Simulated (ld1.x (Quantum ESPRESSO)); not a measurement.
# Building the RRKJ potential for Zr (PBE, fully relativistic).

The input file (ld1.x (Quantum ESPRESSO) 7.5):

```
&input
   title='Zr', zed=40., rel=2, dft='PBE', iswitch=3,
   config='[Kr] 4d2 5s2 5p0', rel_dist='average',
   nld=5, rlderiv=4.55, eminld=-2.0, emaxld=5.0, deld=0.02
 /
 &inputp
   pseudotype=2, tm=.false., rho0=0.02, lloc=-2, rcloc=2.15,
   nlcc=.false.,
   file_pseudopw='Zr.UPF', file_wfcaegen='ae.wfc', file_wfcncgen='nc.wfc', file_beta='beta', file_chi='chi'
 /
3
5S  1  0   2.00   0.00  1.25  1.25  0.0
5P  2  1   0.00   0.00  4.20  4.20  0.0
4D  3  2   2.00   0.00  2.45  2.45  0.0
 &test
   configts(1)='4d2 5s2 5p0'
 /
```

Command:

```bash
ld1.x < Zr.in > Zr.out
```

The program printed (shortened: banner, matrices, multipoles, cross overlaps and the repeated all-electron block are left out):

```
[... start of the log left out ...]
     s(5P/5P) =  1.000000  <r> =   5.0761  <r2> =   30.0065  r(max) =   4.0496
     s(5P/5P) =  1.000000  <r> =   5.2073  <r2> =   31.5798  r(max) =   4.1521

     ------------------------ End of All-electron run ------------------------

     --------------------- Generating NC pseudopotential ---------------------

      Generating local potential from pseudized AE potential:
      Matching radius rcloc =   2.1500
      Enforcing V''(0)=0 (lloc=-2)

      Local pseudo, rcloc= 2.141 Estimated cut-off energy=     7.02 Ry

     Fully relativistic calculation: |psi|^2

     Wfc 5S LC norm =  0.99997263 SC norm =  0.00002673 missing  0.00000064

     Wfc 5P LC norm =  0.99998556 SC norm =  0.00001437 missing  0.00000007

     Wfc 5P LC norm =  0.99998626 SC norm =  0.00001223 missing  0.00000151

     Wfc 4D LC norm =  0.99992193 SC norm =  0.00007806 missing  0.00000001

     Wfc 4D LC norm =  0.99992359 SC norm =  0.00007609 missing  0.00000032

      Wfc   5S  rcut= 1.235  Estimated cut-off energy=       38.70 Ry
      Using 4 Bessel functions for this wfc, rho(0) = 0.020
     l=   0 Node at 0.38141035
      This function has    1 nodes for 0 < r <    1.235

 %%%%%%%%%%%%%%%%%%%%%%%%%%%%%%%%%%%%%%%%%%%%%%%%%%%%%%%%%%%%%%%%%%%%%%%%%%%%%%
     Error in routine compute_phi (1):
     phi has nodes before r_c
 %%%%%%%%%%%%%%%%%%%%%%%%%%%%%%%%%%%%%%%%%%%%%%%%%%%%%%%%%%%%%%%%%%%%%%%%%%%%%%

     stopping ...
```

The run stopped because the RRKJ expansion in Bessel functions gave a pseudo-wave with a node inside its radius.

The run took about 0.13 s on one core of a shared server CPU.
